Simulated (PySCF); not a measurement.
Screening by computed properties: pick the candidate that meets the target.

Species are written as SMILES; each is one conformer at its optimised geometry, gas phase, non-relativistic unless stated. Electronic properties by PySCF.

Dipoles, sizes and rotational constants follow the conformer. The torsions of the flexible species, by atom-mapped SMILES:
- `[CH3:1][O:2][c:3]1[cH:4][c:5]([Cl:6])[cH:7][c:8]([S:9][CH3:10])[p:11]1`: C1–O2–C3–C4 179°, C7–C8–S9–C10 179°
- `[O:1]=[C:2]([OH:3])[CH2:4][CH2:5][C:6]([SiH3:7])([SiH3:8])[SiH3:9]`: O1–C2–C4–C5 -88°, C2–C4–C5–C6 179°, C4–C5–C6–Si7 179°, H–O3–C2–O1 1°
- `[CH2:1]=[CH:2][CH2:3][C:4]1=[CH:5][O:6][CH:7]=[CH:8][O:9]1`: C1–C2–C3–C4 -122°, C2–C3–C4–C5 103°
- `[CH3:1][Si@@H:2]([CH2:3][C:4]#[N:5])[SiH2:6][CH2:7][Cl:8]`: C1–Si2–C3–C4 75°, C1–Si2–Si6–C7 -143°, Si2–Si6–C7–Cl8 -53°
- `[CH3:1][CH:2]([CH3:3])[Si@@H:4]([SiH3:5])[O:6][C:7](=[O:8])[SiH3:9]`: C1–C2–Si4–Si5 65°, C2–Si4–O6–C7 -137°, Si4–O6–C7–O8 1°
- `[CH3:1][CH2:2][Si@H:3]([C:4]#[N:5])[N:6]([SiH3:7])[SiH3:8]`: C1–C2–Si3–C4 -57°, C2–Si3–N6–Si7 -15°

Question: Wanted: HOMO energy above -6.8 eV (PBE0/pcSseg-1) and HOMO–LUMO gap below 5 eV (PBE0/pcSseg-1), at GFN2-xTB geometries. Which candidate meets both?
A. `c1c(oc(C)cc1=O)C`
B. `C=CCC1=COC=CO1`
C. `CC(C)[Si@@H]([SiH3])OC(=O)[SiH3]`
D. `C(C[Si@H](C)[SiH2]CCl)#N`
E. `C#CC1=CC2=C(C=C1)C2`
F. `O=C(O)CCC([SiH3])([SiH3])[SiH3]`
G. `COc1cc(Cl)cc(SC)p1`

Answer: G. Computed values:
```
                         species  HOMO energy  HOMO–LUMO gap
        C(C[Si@H](C)[SiH2]CCl)#N     -8.24 eV        7.61 eV
 O=C(O)CCC([SiH3])([SiH3])[SiH3]     -8.09 eV        8.11 eV
CC(C)[Si@@H]([SiH3])OC(=O)[SiH3]     -7.69 eV        6.89 eV
                c1c(oc(C)cc1=O)C     -6.85 eV        5.97 eV
             C#CC1=CC2=C(C=C1)C2     -6.66 eV        5.65 eV
              COc1cc(Cl)cc(SC)p1     -6.36 eV        4.83 eV
                  C=CCC1=COC=CO1     -5.49 eV        5.32 eV
```

Question: Wanted: dipole moment below 2 D (PBE0/pcSseg-1) and smallest rotational constant below 0.8 GHz (GFN2-xTB), at GFN2-xTB geometries. Which candidate meets both?
A. `O=C(O)CCC([SiH3])([SiH3])[SiH3]`
B. `CC(C)[Si@@H]([SiH3])OC(=O)[SiH3]`
C. `COc1cc(Cl)cc(SC)p1`
D. `CC1=CC(=O)C=C(C)O1`
E. `CC[Si@H](C#N)N([SiH3])[SiH3]`

Answer: A. Computed values:
```csv
species,dipole moment,smallest rotational constant
O=C(O)CCC([SiH3])([SiH3])[SiH3],1.50 D,0.499 GHz
CC(C)[Si@@H]([SiH3])OC(=O)[SiH3],2.33 D,0.446 GHz
COc1cc(Cl)cc(SC)p1,3.01 D,0.340 GHz
CC[Si@H](C#N)N([SiH3])[SiH3],3.80 D,0.605 GHz
CC1=CC(=O)C=C(C)O1,4.98 D,0.949 GHz
```

Run times: 8 timed runs behind this (PBE0/pcSseg-1 NMR shielding; inputs of 15 to 23 atoms) needed 30 s to 1.8 min of wall time each (median 69 s), on one thread of various AMD EPYC, Arm Neoverse and Intel Xeon processors (where recorded). Some hosts were shared with other jobs.
